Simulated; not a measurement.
Values are calculated unless marked as measured or tabulated.
Effect of the nuclear size on neutral meitnerium, [Rn] 5f14 6d7 7s2. Level of theory: Dirac Kohn-Sham, BLYP, spin-unpolarised, spherical densities, finite nucleus; open shells are shared between the two j in proportion to 2j + 1; Fermi nuclear charge, rms radius 6.02 fm (a radial shooting solver on a logarithmic mesh with Libxc functionals). The rms radius is varied about that value; shifts are against it.

rms radius (fm) = 5.0504: total energy shift (eV) -600; density at nucleus (e/bohr^3) 3.113e+07; 1s1/2 shift (meV) -217000; 2s1/2 shift (meV) -44500; 6s1/2 shift (meV) -202; 6p1/2 shift (meV) -20.2; 7s1/2 shift (meV) -19.0; 6d5/2 shift (meV) 8.13; 7p1/2 (empty) shift (meV) 1.18
rms radius (fm) = 5.7427: total energy shift (eV) -173; density at nucleus (e/bohr^3) 2.786e+07; 1s1/2 shift (meV) -62500; 2s1/2 shift (meV) -12800; 6s1/2 shift (meV) -58.2; 6p1/2 shift (meV) -5.85; 7s1/2 shift (meV) -5.47; 6d5/2 shift (meV) 2.34; 7p1/2 (empty) shift (meV) 0.340
rms radius (fm) = 6.0196: total energy shift (eV) 0; density at nucleus (e/bohr^3) 2.675e+07; 1s1/2 shift (meV) 0.000; 2s1/2 shift (meV) 0.000; 6s1/2 shift (meV) 0.000; 6p1/2 shift (meV) 0.000; 7s1/2 shift (meV) 0.000; 6d5/2 shift (meV) 0.000; 7p1/2 (empty) shift (meV) 0.000
rms radius (fm) = 6.2784: total energy shift (eV) 163; density at nucleus (e/bohr^3) 2.58e+07; 1s1/2 shift (meV) 58800; 2s1/2 shift (meV) 12100; 6s1/2 shift (meV) 54.7; 6p1/2 shift (meV) 5.52; 7s1/2 shift (meV) 5.13; 6d5/2 shift (meV) -2.21; 7p1/2 (empty) shift (meV) -0.319
rms radius (fm) = 7.3138: total energy shift (eV) 822; density at nucleus (e/bohr^3) 2.26e+07; 1s1/2 shift (meV) 297000; 2s1/2 shift (meV) 60900; 6s1/2 shift (meV) 276; 6p1/2 shift (meV) 28.1; 7s1/2 shift (meV) 25.9; 6d5/2 shift (meV) -11.2; 7p1/2 (empty) shift (meV) -1.60

Slopes of the eigenvalues against <r^2> in GHz/fm^2, as finite differences over the two radii next to the reference (eigenvalue slopes, not the field-shift constants of lines): 1s1/2 4550000, 2s1/2 935000, 6s1/2 4240, 6p1/2 427, 7s1/2 398, 6d5/2 -171, 7p1/2 (empty) -24.7.

Cost: 5 timed runs behind this took 0.21 s of wall time each, on one thread (processor not recorded).
